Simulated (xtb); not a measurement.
Relaxation of [I3Si]+ (intended: bonds I1–Si2, Si2–I3, Si2–I4; positions of Si2 and I3 exchanged). Method: GFN2-xTB in xtb 6.7.1.

```bash
xtb start.xyz --gfn 2 --chrg 1 --uhf 0 --ohess vtight --cycles 600 --iterations 500
```

```xyz
4

I      1.654587    -1.744841     0.788773
Si     0.641887     1.237505    -1.646256
I      0.031419    -0.009363     0.321283
I     -2.327894     0.516700     0.536200
```

Output:

```
   -------------------------------------------------
          |                Calculation Setup                |
           -------------------------------------------------

          program call               : xtb start.xyz --gfn 2 --chrg 1 --uhf 0 --ohess vtight --cycles 600 --iterations 500
          coordinate file            : start.xyz


           -------------------------------------------------
          |                 G F N 2 - x T B                 |
           -------------------------------------------------

        Reference                      10.1021/acs.jctc.8b01176
      * Hamiltonian:
        H0-scaling (s, p, d)           1.850000    2.230000    2.230000
        zeta-weighting                 0.500000
      * Dispersion:
        s8                             2.700000
        a1                             0.520000
        a2                             5.000000
        s9                             5.000000
      * Repulsion:
        kExp                           1.500000    1.000000
        rExp                           1.000000
      * Coulomb:
        alpha                          2.000000
        third order                    shell-resolved
        anisotropic                    true
        a3                             3.000000
        a5                             4.000000
        cn-shift                       1.200000
        cn-exp                         4.000000
        max-rad                        5.000000


          ...................................................
          :                      SETUP                      :
          :.................................................:
          :  # basis functions                  40          :
          :  # atomic orbitals                  36          :
          :  # shells                           12          :
          :  # electrons                        24          :
          :  max. iterations                   500          :
          :  Hamiltonian                  GFN2-xTB          :
          :  restarted?                      false          :
          :  GBSA solvation                  false          :
          :  PC potential                    false          :
          :  electronic temp.          300.0000000     K    :
          :  accuracy                    1.0000000          :
          :  -> integral cutoff          0.2500000E+02      :
          :  -> integral neglect         0.1000000E-07      :
          :  -> SCF convergence          0.1000000E-05 Eh   :
          :  -> wf. convergence          0.1000000E-03 e    :
          :  Broyden damping             0.4000000          :
          :  net charge                          1          :
          :  unpaired electrons                  0          :
          ...................................................

 iter      E             dE          RMSdq      gap      omega  full diag
   1    -12.1690208 -0.121690E+02  0.259E+01    1.29       0.0  T
   2    -10.6886641  0.148036E+01  0.248E+01    1.12       1.0  T
   3    -11.9137635 -0.122510E+01  0.202E+01    2.89       1.0  T
   4    -11.9564591 -0.426955E-01  0.145E+01    2.74       1.0  T
   5    -12.2668390 -0.310380E+00  0.109E+01    1.50       1.0  T
   6    -12.2966585 -0.298195E-01  0.986E+00    1.24       1.0  T
   7    -12.4006494 -0.103991E+00  0.861E+00    0.78       1.0  T
   8    -12.4032133 -0.256386E-02  0.832E+00    0.79       1.0  T
   9    -11.8038421  0.599371E+00  0.252E+01    0.22       1.0  T
  10    -11.8539006 -0.500585E-01  0.246E+01    0.21       1.0  T
  11    -11.8597110 -0.581040E-02  0.245E+01    0.21       1.0  T
  12    -11.8754216 -0.157106E-01  0.245E+01    0.19       1.0  T
  13    -11.8661726  0.924904E-02  0.247E+01    0.19       1.0  T
  14    -11.8160118  0.501608E-01  0.251E+01    0.21       1.0  T
  15    -11.9783857 -0.162374E+00  0.234E+01    0.15       1.0  T
  16    -12.2889196 -0.310534E+00  0.176E+01    0.09       1.0  T
  17    -12.2828331  0.608648E-02  0.177E+01    0.09       1.0  T
  18    -12.2883543 -0.552121E-02  0.179E+01    0.11       1.0  T
  19    -12.3260674 -0.377131E-01  0.165E+01    0.09       1.0  T
  20    -12.4148503 -0.887829E-01  0.133E+01    0.07       1.0  T
  21    -12.6034872 -0.188637E+00  0.688E+00    0.13       1.0  T
  22    -12.5521800  0.513071E-01  0.815E+00    0.25       1.0  T
  23    -12.6132136 -0.610336E-01  0.570E+00    0.10       1.0  T
  24    -12.6106285  0.258511E-02  0.554E+00    0.10       1.0  T
  25    -12.6043442  0.628434E-02  0.574E+00    0.10       1.0  T
  26    -12.6034499  0.894340E-03  0.579E+00    0.10       1.0  T
  27    -12.5933675  0.100823E-01  0.588E+00    0.09       1.0  T
  28    -12.5997750 -0.640748E-02  0.562E+00    0.09       1.0  T
  29    -12.6016332 -0.185825E-02  0.544E+00    0.08       1.0  T
  30    -12.5867134  0.149198E-01  0.538E+00    0.06       1.0  T
  31    -12.5790592  0.765423E-02  0.548E+00    0.05       1.0  T
[...]
        18                         -0.2920385              -7.9468
        19                         -0.2904960              -7.9048
        20                         -0.2728460              -7.4245
        21                         -0.2342393              -6.3740
        22                         -0.2114659              -5.7543
        23                         -0.1952072              -5.3119
       ...                                ...                  ...
        36                          0.7680012              20.8984
      -------------------------------------------------------------
                  HL-Gap            0.0727286 Eh            1.9790 eV
Molecule has no symmetry elements
It seems to be the C1 point group
             Fermi-level           -0.5552893 Eh          -15.1102 eV

     #   Z          covCN         q      C6AA      α(0)
     1  53 I        0.976     0.136   362.061    32.847
     2  14 Si       1.559     0.630   176.984    28.332
     3  53 I        1.731     0.129   362.652    32.874
     4  53 I        0.930     0.105   364.277    32.948

 Mol. C6AA /au·bohr⁶  :       4930.027519
 Mol. C8AA /au·bohr⁸  :     433180.211032
 Mol. α(0) /au        :        127.000696


Wiberg/Mayer (AO) data.
largest (>0.10) Wiberg bond orders for each atom

 ---------------------------------------------------------------------------
     #   Z sym  total        # sym  WBO       # sym  WBO       # sym  WBO
 ---------------------------------------------------------------------------
     1  53 I    1.309 --     3 I    1.273
     2  14 Si   2.393 --     4 I    1.766     3 I    0.590
     3  53 I    1.901 --     1 I    1.273     2 Si   0.590
     4  53 I    1.804 --     2 Si   1.766
 ---------------------------------------------------------------------------

Topologies differ in total number of bonds
Writing topology from bond orders to xtbtopo.mol

molecular dipole:
                 x           y           z       tot (Debye)
 q only:       -0.097       0.845      -0.999
   full:        0.813       0.179      -0.637       2.664
molecular quadrupole (traceless):
                xx          xy          yy          xz          yz          zz
 q only:        1.457      -6.754       0.472       2.694      -5.257      -1.929
  q+dip:       -4.668      -2.691       3.244       5.245      -6.911       1.425
   full:       -5.208      -3.640       4.147       5.791      -6.264       1.061

           -------------------------------------------------
          |                Geometry Summary                 |
           -------------------------------------------------

      molecular mass/u    :      408.7989144
   center of mass at/Å    :        0.0636839      -0.2408287       0.2625057
  moments of inertia/u·Å² :        0.1809897E+03   0.2552583E+04   0.2722893E+04
rotational constants/cm⁻¹ :        0.9314137E-01   0.6604147E-02   0.6191074E-02

 * 2 selected distances

     #   Z          #   Z                                           value/Å
     1  53 I        3  53 I                                       2.6708621 (max)
     2  14 Si       4  53 I                                       2.4265100 (min)

 * 2 distinct bonds (by element types)

   Z      Z             #   av. dist./Å        max./Å        min./Å
  14 Si  53 I           1     2.4265100     2.4265100     2.4265100
  53 I   53 I           1     2.6708621     2.6708621     2.6708621

           -------------------------------------------------
          |               Frequency Printout                |
           -------------------------------------------------
 projected vibrational frequencies (cm⁻¹)
eigval :       -0.00    -0.00    -0.00     0.00     0.00     0.00
eigval :       12.99    21.12    48.55   161.95   241.11   440.85
 reduced masses (amu)
   1:107.75   2:126.30   3:113.91   4:120.09   5:118.08   6:119.90   7: 88.65   8: 94.12
   9:121.18  10: 44.20  11:126.35  12: 45.85
 IR intensities (km·mol⁻¹)
   1:  2.44   2:  0.88   3:  2.13   4:  1.93   5:  2.17   6:  1.07   7:  6.28   8:  4.15
   9:  0.69  10: 84.81  11:  5.06  12: 10.77
 Raman intensities (Ä⁴*amu⁻¹)
   1:  0.00   2:  0.00   3:  0.00   4:  0.00   5:  0.00   6:  0.00   7:  0.00   8:  0.00
   9:  0.00  10:  0.00  11:  0.00  12:  0.00
 output can be read by thermo (or use thermo option).
 writing <g98.out> molden fake output.
 recommended (thermochemical) frequency scaling factor: 1.0
           -------------------------------------------------
          |             Thermodynamic Functions             |
           -------------------------------------------------

c1  symmetry found (for desy threshold:  0.10E+00) used in thermo

          ...................................................
          :                      SETUP                      :
          :.................................................:
          :  # frequencies                           6      :
          :  # imaginary freq.                       0      :
          :  linear?                             false      :
          :  only rotor calc.                    false      :
          :  symmetry                               c1      :
          :  rotational number                       1      :
          :  scaling factor                  1.0000000      :
          :  rotor cutoff                   50.0000000 cm⁻¹ :
          :  imag. cutoff                  -20.0000000 cm⁻¹ :
          :.................................................:

    mode    ω/cm⁻¹     T·S(HO)/kcal·mol⁻¹    T·S(FR)/kcal·mol⁻¹   T·S(vib)
   ------------------------------------------------------------------------
       1     12.99    -2.23366 (  0.45%)    -1.45569 ( 99.55%)    -1.45921
       2     21.12    -1.94564 (  3.09%)    -1.31168 ( 96.91%)    -1.33125
       3     48.55    -1.45364 ( 47.06%)    -1.06520 ( 52.94%)    -1.24801
       4    161.95    -0.75340 ( 99.10%)    -0.70838 (  0.90%)    -0.75300
       5    241.11    -0.53508 ( 99.82%)    -0.59048 (  0.18%)    -0.53518
   ------------------------------------------------------------------------

   temp. (K)  partition function   enthalpy   heat capacity  entropy
                                   cal/mol     cal/K/mol   cal/K/mol   J/K/mol
 298.15  VIB  0.248E+04             2537.264      8.518     18.690
         ROT  0.271E+07              888.752      2.981     32.417
         INT  0.671E+10             3426.016     11.498     51.107
         TR   0.800E+28             1481.254      4.968     43.895
         TOT                        4907.2698    16.4665    95.0021   397.4888

       T/K    H(0)-H(T)+PV         H(T)/Eh          T*S/Eh         G(T)/Eh
   ------------------------------------------------------------------------
    298.15    0.782023E-02    0.993112E-02    0.451386E-01   -0.352075E-01
   ------------------------------------------------------------------------

         :::::::::::::::::::::::::::::::::::::::::::::::::::::
         ::                  THERMODYNAMIC                  ::
         :::::::::::::::::::::::::::::::::::::::::::::::::::::
         :: total free energy         -12.785864118376 Eh   ::
         ::.................................................::
         :: total energy              -12.750656667383 Eh   ::
         :: zero point energy           0.002110883054 Eh   ::
         :: G(RRHO) w/o ZPVE           -0.037318334048 Eh   ::
         :: G(RRHO) contrib.           -0.035207450993 Eh   ::
         :::::::::::::::::::::::::::::::::::::::::::::::::::::

optimized geometry written to: xtbopt.xyz


           -------------------------------------------------
          | TOTAL ENERGY              -12.750656667383 Eh   |
          | TOTAL ENTHALPY            -12.740725552059 Eh   |
          | TOTAL FREE ENERGY         -12.785864118376 Eh   |
          | GRADIENT NORM               0.000355425058 Eh/α |
          | HOMO-LUMO GAP               1.979046359996 eV   |
           -------------------------------------------------
```

The relaxation converged (final gradient norm 0.00036 Eh/bohr, no imaginary frequencies), but not to the intended structure: I1 is bonded to I3 instead of Si2, giving the chain isomer I4–Si2–I3–I1.
